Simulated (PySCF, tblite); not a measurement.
Parent: `[CH3:1][O:2][C:3](=[O:4])[c:5]1[o:6][cH:7][cH:8][p:9]1` with C1–O2–C3–O4 -1°, O2–C3–C5–O6 179°, C5H5O3P.

Computed geometry: GFN2-xTB, gas phase. One conformer each, not checked by frequencies here.

```csv
coordinate of the parent,value
C1–O2,1.419 Å
O2–C3,1.349 Å
C3=O4,1.204 Å
C3–C5,1.458 Å
C5–O6,1.345 Å
O6–C7,1.325 Å
C7–C8,1.360 Å
C8–P9,1.764 Å
C5–P9,1.727 Å
C1–O2–C3,116.1°
O2–C3–O4,124.3°
O2–C3–C5,108.3°
O4–C3–C5,127.3°
C3–C5–O6,119.9°
C3–C5–P9,124.4°
O6–C5–P9,115.7°
C5–O6–C7,110.8°
O6–C7–C8,115.9°
C7–C8–P9,110.9°
C5–P9–C8,86.7°
```

Task: How does the shared frame change in `[CH:1]#[C:2][c:3]1[cH:4][p:5][c:6]([C:7](=[O:8])[O:9][CH3:10])[o:11]1` with P5–C6–C7–O8 0°, C6–C7–O9–C10 180°, C7H5O3P? Atoms pair as C1 = C10, O2 = O9, C3 = C7, O4 = O8, C5 = C6, O6 = O11, C7 = C3, C8 = C4, P9 = P5 (parent first).

Result: 
```json
{"parent": "C1–O2", "relative": "C10–O9", "value in the relative": "1.419 Å", "change": "0.000"}
{"parent": "O2–C3", "relative": "O9–C7", "value in the relative": "1.339 Å", "change": "-0.010"}
{"parent": "C3=O4", "relative": "C7=O8", "value in the relative": "1.210 Å", "change": "+0.006"}
{"parent": "C3–C5", "relative": "C7–C6", "value in the relative": "1.456 Å", "change": "-0.002"}
{"parent": "C5–O6", "relative": "C6–O11", "value in the relative": "1.344 Å", "change": "-0.001"}
{"parent": "O6–C7", "relative": "O11–C3", "value in the relative": "1.336 Å", "change": "+0.011"}
{"parent": "C7–C8", "relative": "C3–C4", "value in the relative": "1.374 Å", "change": "+0.014"}
{"parent": "C8–P9", "relative": "C4–P5", "value in the relative": "1.757 Å", "change": "-0.007"}
{"parent": "C5–P9", "relative": "C6–P5", "value in the relative": "1.731 Å", "change": "+0.004"}
{"parent": "C1–O2–C3", "relative": "C10–O9–C7", "value in the relative": "115.6°", "change": "-0.5"}
{"parent": "O2–C3–O4", "relative": "O9–C7–O8", "value in the relative": "124.5°", "change": "+0.2"}
{"parent": "O2–C3–C5", "relative": "O9–C7–C6", "value in the relative": "113.5°", "change": "+5.2"}
{"parent": "O4–C3–C5", "relative": "O8–C7–C6", "value in the relative": "122.0°", "change": "-5.3"}
{"parent": "C3–C5–O6", "relative": "C7–C6–O11", "value in the relative": "120.8°", "change": "+0.9"}
{"parent": "C3–C5–P9", "relative": "C7–C6–P5", "value in the relative": "123.2°", "change": "-1.2"}
{"parent": "O6–C5–P9", "relative": "O11–C6–P5", "value in the relative": "116.0°", "change": "+0.3"}
{"parent": "C5–O6–C7", "relative": "C6–O11–C3", "value in the relative": "110.8°", "change": "0.0"}
{"parent": "O6–C7–C8", "relative": "O11–C3–C4", "value in the relative": "115.1°", "change": "-0.8"}
{"parent": "C7–C8–P9", "relative": "C3–C4–P5", "value in the relative": "111.4°", "change": "+0.5"}
{"parent": "C5–P9–C8", "relative": "C6–P5–C4", "value in the relative": "86.7°", "change": "0.0"}
```

Of the parent's bonds, C7–C8 changes most (+0.014 Å). Bonds of the relative outside the shared frame: C1≡C2 1.201, C2–C3 1.409 Å.

Task: How does the shared frame change in `[CH3:1][O:2][C:3](=[O:4])[c:5]1[o:6][cH:7][c:8]([S:9][CH3:10])[p:11]1` with C1–O2–C3–O4 0°, O2–C3–C5–O6 177°, C7–C8–S9–C10 178°, C6H7O3PS? Atoms pair as C1 = C1, O2 = O2, C3 = C3, O4 = O4, C5 = C5, O6 = O6, C7 = C7, C8 = C8, P9 = P11 (parent first).

Result: 
```
  parent   relative  value in the relative  change
   C1–O2      C1–O2                1.419 Å   0.000
   O2–C3      O2–C3                1.350 Å  +0.001
   C3=O4      C3=O4                1.203 Å  -0.001
   C3–C5      C3–C5                1.458 Å   0.000
   C5–O6      C5–O6                1.340 Å  -0.005
   O6–C7      O6–C7                1.325 Å   0.000
   C7–C8      C7–C8                1.370 Å  +0.010
   C8–P9     C8–P11                1.784 Å  +0.020
   C5–P9     C5–P11                1.727 Å   0.000
C1–O2–C3   C1–O2–C3                 116.0°    -0.1
O2–C3–O4   O2–C3–O4                 124.4°    +0.1
O2–C3–C5   O2–C3–C5                 108.0°    -0.3
O4–C3–C5   O4–C3–C5                 127.6°    +0.3
C3–C5–O6   C3–C5–O6                 120.7°    +0.8
C3–C5–P9  C3–C5–P11                 122.9°    -1.5
O6–C5–P9  O6–C5–P11                 116.4°    +0.7
C5–O6–C7   C5–O6–C7                 111.1°    +0.3
O6–C7–C8   O6–C7–C8                 115.7°    -0.2
C7–C8–P9  C7–C8–P11                 110.5°    -0.4
C5–P9–C8  C5–P11–C8                  86.3°    -0.4
```

Of the parent's bonds, C8–P9 changes most (+0.020 Å). Bonds of the relative outside the shared frame: C8–S9 1.750, S9–C10 1.814 Å.

Task: How does the shared frame change in `[CH3:1][O:2][C:3](=[O:4])[c:5]1[o:6][cH:7][c:8]([CH3:9])[p:10]1` with C1–O2–C3–O4 1°, O2–C3–C5–O6 180°, C6H7O3P? Atoms pair as C1 = C1, O2 = O2, C3 = C3, O4 = O4, C5 = C5, O6 = O6, C7 = C7, C8 = C8, P9 = P10 (parent first).

Result: 
| parent | relative | value in the relative | change |
| --- | --- | --- | --- |
| C1–O2 | C1–O2 | 1.419 Å | 0.000 |
| O2–C3 | O2–C3 | 1.350 Å | +0.001 |
| C3=O4 | C3=O4 | 1.204 Å | 0.000 |
| C3–C5 | C3–C5 | 1.457 Å | -0.001 |
| C5–O6 | C5–O6 | 1.344 Å | -0.001 |
| O6–C7 | O6–C7 | 1.328 Å | +0.003 |
| C7–C8 | C7–C8 | 1.363 Å | +0.003 |
| C8–P9 | C8–P10 | 1.779 Å | +0.015 |
| C5–P9 | C5–P10 | 1.726 Å | -0.001 |
| C1–O2–C3 | C1–O2–C3 | 116.7° | +0.6 |
| O2–C3–O4 | O2–C3–O4 | 124.5° | +0.2 |
| O2–C3–C5 | O2–C3–C5 | 108.2° | -0.1 |
| O4–C3–C5 | O4–C3–C5 | 127.3° | 0.0 |
| C3–C5–O6 | C3–C5–O6 | 120.1° | +0.2 |
| C3–C5–P9 | C3–C5–P10 | 124.0° | -0.4 |
| O6–C5–P9 | O6–C5–P10 | 115.9° | +0.2 |
| C5–O6–C7 | C5–O6–C7 | 110.7° | -0.1 |
| O6–C7–C8 | O6–C7–C8 | 116.5° | +0.6 |
| C7–C8–P9 | C7–C8–P10 | 110.0° | -0.9 |
| C5–P9–C8 | C5–P10–C8 | 86.9° | +0.2 |

Of the parent's bonds, C8–P9 changes most (+0.015 Å). Bonds of the relative outside the shared frame: C8–C9 1.492 Å.

Time and hardware: 3 of the runs behind this (inputs of 14 to 18 atoms) took 0.87 to 81 s of wall time each, on one thread of AMD EPYC or Arm Neoverse V1 (where recorded). Some hosts were shared with other jobs, which can slow a run.
